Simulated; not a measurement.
Geometry optimisation, RKS CAM-B3LYP/6-31G* in the program.

The input (input.yaml):

```yaml
crystal:
  periodic: [false, false, false]
  atoms:
    - { symbol: Al, position_ang: [-0.007312, -0.316645, -0.086863] }
    - { symbol: H, position_ang: [-0.012939, -0.442841, 1.475909] }
    - { symbol: C, position_ang: [1.714547, -0.205617, -1.020449] }
    - { symbol: H, position_ang: [2.100146, -1.204475, -1.269389] }
    - { symbol: H, position_ang: [1.642981, 0.346921, -1.963597] }
    - { symbol: H, position_ang: [2.48315, 0.277202, -0.40812] }
    - { symbol: C, position_ang: [-1.72123, -0.186328, -1.030621] }
    - { symbol: H, position_ang: [-2.303588, -1.11145, -0.928346] }
    - { symbol: H, position_ang: [-2.346381, 0.610376, -0.610277] }
    - { symbol: H, position_ang: [-1.609435, 0.013107, -2.100389] }
    - { symbol: Si, position_ang: [0.128016, 2.906823, 1.318023] }
    - { symbol: H, position_ang: [0.765381, 3.331257, 2.586112] }
    - { symbol: H, position_ang: [0.942319, 3.366597, 0.167133] }
    - { symbol: H, position_ang: [-1.237173, 3.474672, 1.217566] }
    - { symbol: H, position_ang: [0.042717, 1.4322, 1.313709] }
basis:
  gaussian: { orbitals: "6-31G*" }
hamiltonian:
  xc: cam_b3lyp
relax:
  f_tol: 0.03
  max_steps: 50
```

Run as:

```bash
$ dft run input.yaml --threads 4 --pin off --max-ram 5120MiB --backend cpu --events-out ev --progress --plain --runs-dir out
```

Q: Where does it end, and by what steps?

A: The run converged. The force dipped under the threshold on the way, but the program's further checks kept it going. After 26 steps the energy has fallen by 0.247 eV; H13 moved furthest, 0.91 Å.

```tsv
step	energy less start (eV)	largest force component (eV/Å)	accepted
0	0.0000	0.715	yes
1	-0.1287	0.338	yes
2	-0.1916	0.146	yes
3	-0.2175	0.214	yes
4	-0.2264	0.072	yes
5	-0.2245	0.575	no
6	-0.2309	0.031	yes
7	-0.2345	0.108	yes
8	-0.2360	0.050	yes
9	-0.2372	0.108	yes
10	-0.2385	0.076	yes
11	-0.2395	0.036	yes
12	-0.2400	0.084	yes
13	-0.2405	0.052	yes
14	-0.2409	0.022	yes
15	-0.2414	0.055	yes
16	-0.2417	0.030	yes
17	-0.2424	0.058	yes
18	-0.2428	0.077	yes
19	-0.2433	0.075	yes
20	-0.2444	0.087	yes
21	-0.2449	0.098	yes
22	-0.2454	0.088	yes
23	-0.2460	0.049	yes
24	-0.2464	0.015	yes
25	-0.2465	0.007	yes
26	-0.2466	0.008	yes
```

```xyz
15
Properties=species:S:1:pos:R:3
Al -0.028 -0.442 0.031
H -0.145 -1.229 1.414
C 1.749 -0.188 -0.763
H 2.059 -1.097 -1.296
H 1.786 0.628 -1.493
H 2.520 0.000 -0.007
C -1.672 -0.024 -0.958
H -2.002 -0.900 -1.532
H -2.503 0.237 -0.294
H -1.550 0.791 -1.680
Si 0.075 2.926 1.042
H 1.240 3.406 1.817
H 0.244 3.221 -0.397
H -1.181 3.516 1.554
H -0.011 1.448 1.222
```

Whether the end is a true minimum wasn't checked by a vibrational analysis.

Run time: 48 s on 4 threads of Arm Neoverse V1, with other jobs on the host, peak memory 0.24 GiB.
